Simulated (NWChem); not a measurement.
```json
[
 {"": "A", "SMILES": "[OH][Al]([Cl])[Cl]", "formula": "AlHOCl2", "geometry optimised at": "PBE-D3(BJ)/def2-SVP"},
 {"": "B", "SMILES": "[F][Sn][I]", "formula": "SnIF, singlet", "geometry optimised at": "PBE0/def2-SVP"},
 {"": "C", "SMILES": "[F][Al]([SH])[Cl]", "formula": "AlHSClF", "geometry optimised at": "PBE0/def2-SVP"},
 {"": "D", "SMILES": "BC(F)(F)F", "formula": "CH2BF3", "geometry optimised at": "PBE0/def2-SVP"}
]
```

Task: Rank by dipole moment, lowest first, as NWChem gives it at B97-D/def2-SVP; def2 core potentials past Kr. Flexible species stand in one conformer each, which need not be the lowest.

Result: C (1.08 D), D (1.46 D), A (1.89 D), B (3.05 D)
